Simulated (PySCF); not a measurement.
# [Ra(CH3)3]−: from a saddle point downhill

PySCF 2.14.0, RKS PBE0, Ra CRENBL with ECP78, C def2-SVP, H def2-SVP; non-relativistic Hamiltonian with scalar-relativistic core potentials where named; density fitting; no spin-orbit coupling. Relaxed within the symmetry of its start, the geometry (C3h) is

```xyz
13

Ra    0.0000    0.0000    0.0000
C     2.9341   -0.0083    0.0000
H     3.3869    0.5094   -0.8778
H     3.3869    0.5094    0.8778
H     3.4062   -1.0176    0.0000
C    -1.4598    2.5452    0.0000
H    -2.1346    2.6785   -0.8778
H    -2.1346    2.6785    0.8778
H    -0.8219    3.4587    0.0000
C    -1.4743   -2.5369    0.0000
H    -1.2523   -3.1878   -0.8778
H    -1.2523   -3.1878    0.8778
H    -2.5844   -2.4411    0.0000
```

and its lowest harmonic modes are -48, -45, -45, -23, 59, 59 cm⁻¹ (negative: unstable). It was moved along the lowest mode and relaxed again, within the group C3 that the move left.

Task: Where does it end, and how much lower?

Result: In C3, 0.014 eV lower, after 18 steps:
```xyz
13

Ra    0.0000    0.0000   -0.6810
C     2.8299   -0.0045    0.0051
H     3.4979    0.2506   -0.8514
H     3.1009    0.7337    0.7933
H     3.2184   -0.9782    0.3814
C    -1.4110    2.4530    0.0051
H    -1.9660    2.9040   -0.8514
H    -2.1859    2.3186    0.7933
H    -0.7621    3.2763    0.3814
C    -1.4188   -2.4485    0.0051
H    -1.5319   -3.1546   -0.8514
H    -0.9150   -3.0524    0.7933
H    -2.4563   -2.2981    0.3814
```

Task: How do the contacts change?

Result: 
```json
{"contact": "Ra1–C2 (CH3)", "saddle (Å)": "2.934", "end (Å)": "2.912"}
{"contact": "Ra1–C6 (CH3)", "saddle (Å)": "2.934", "end (Å)": "2.912"}
{"contact": "Ra1–C10 (CH3)", "saddle (Å)": "2.934", "end (Å)": "2.912"}
```


Task: Is the end a minimum?

Result: Yes; lowest modes 32, 34, 34, 39, 64, 64 cm⁻¹.

State: singlet.

Time and hardware: 4 timed runs behind this (inputs of 13 atoms) took 50 s to 2.5 min of wall time each, on 2 threads of Intel Xeon Platinum 8488C (Sapphire Rapids). The hosts were shared with other jobs.
